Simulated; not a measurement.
Geometry optimisation, DFT PBEsol, scalar-relativistic, plane waves, PAW.

input.yaml

```yaml
crystal:
  lattice:
    - [6.82, 0.0, 0.0]
    - [-3.41, 5.906293, 0.0]
    - [0.0, 0.0, 13.9]
  atoms:
    - { symbol: Ti, position: [0.0, 0.0, 0.176259] }
    - { symbol: S, position: [0.3333333, 0.1666667, 0.2805755] }
    - { symbol: S, position: [0.1666667, 0.3333333, 0.0719424] }
    - { symbol: Ti, position: [0.0, 0.5, 0.176259] }
    - { symbol: S, position: [0.3333333, 0.6666667, 0.2805755] }
    - { symbol: S, position: [0.1666667, 0.8333333, 0.0719424] }
    - { symbol: Ti, position: [0.5, 0.0, 0.176259] }
    - { symbol: S, position: [0.8333333, 0.1666667, 0.2805755] }
    - { symbol: S, position: [0.6666667, 0.3333333, 0.0719424] }
    - { symbol: Ti, position: [0.5, 0.5, 0.176259] }
    - { symbol: S, position: [0.8333333, 0.6666667, 0.2805755] }
    - { symbol: S, position: [0.6666667, 0.8333333, 0.0719424] }
    - { symbol: "N", position: [0.0810331, 0.4438361, 0.428777] }
    - { symbol: "N", position: [0.2507239, 0.4459951, 0.4359712] }
basis:
  ecutwfc: 420.0
kpoints:
  mp_grid: { grid: [3, 3, 1] }
hamiltonian:
  xc: pbesol
scf:
  occupations: { method: gaussian, width: 0.1 }
  lower_state_search: "off"
relax:
  f_tol: 0.03
  max_steps: 60
  adjacent_minimum: "off"
output:
  write_density: true
  write_potential: true
  elf: true
  volumetric_format: npy
```

Command:

```bash
$ dft run input.yaml --threads 2 --pin off --max-ram 5120MiB --backend cpu --events-out ev --progress --plain --runs-dir out
```

Question: Where does it end, and by what steps?

Answer: The run converged. The force dipped under the threshold on the way, but the program's further checks kept it going. Limits of this set-up: coarse k mesh, slab without dipole correction, no dispersion correction for a molecule that may bind weakly, a typed lattice constant that wasn't relaxed here. After 12 steps the energy has fallen by 1.042 eV; N13 moved furthest, 1.42 Å.

```
step  energy less start (eV)  largest force component (eV/Å)  accepted
   0                  0.0000                           5.849       yes
   1                 -0.6833                           0.676       yes
   2                 -0.8467                           0.408       yes
   3                 -0.9259                           0.134       yes
   4                 -0.9660                           0.097       yes
   5                 -0.9988                           0.189       yes
   6                 -1.0242                           0.698       yes
   7                 -1.0354                           0.924       yes
   8                 -1.0389                           0.620       yes
   9                 -1.0378                           0.371        no
  10                 -1.0412                           0.197       yes
  11                 -1.0422                           0.020       yes
  12                 -1.0422                           0.020       yes
```

```xyz
14
Lattice="6.8200 0.0000 0.0000 -3.4100 5.9063 0.0000 0.0000 0.0000 13.9000" Properties=species:S:1:pos:R:3
Ti 0.058 0.143 2.241
S 1.681 1.044 3.654
S 0.029 1.999 0.833
Ti -1.797 3.007 2.243
S 0.029 4.014 3.656
S -1.694 4.978 0.852
Ti 3.467 -0.035 2.251
S 5.126 1.039 3.636
S 3.427 2.055 0.835
Ti 1.714 3.006 2.244
S 3.427 3.959 3.652
S 1.680 4.970 0.837
N -0.966 2.176 7.309
N 0.096 2.433 7.178
```

Whether the end is a true minimum wasn't checked by a vibrational analysis.

Time of the run: 73 s on 2 threads of Intel(R) Xeon(R) 6975P-C (Granite Rapids), on a shared host, peak memory 0.94 GiB.
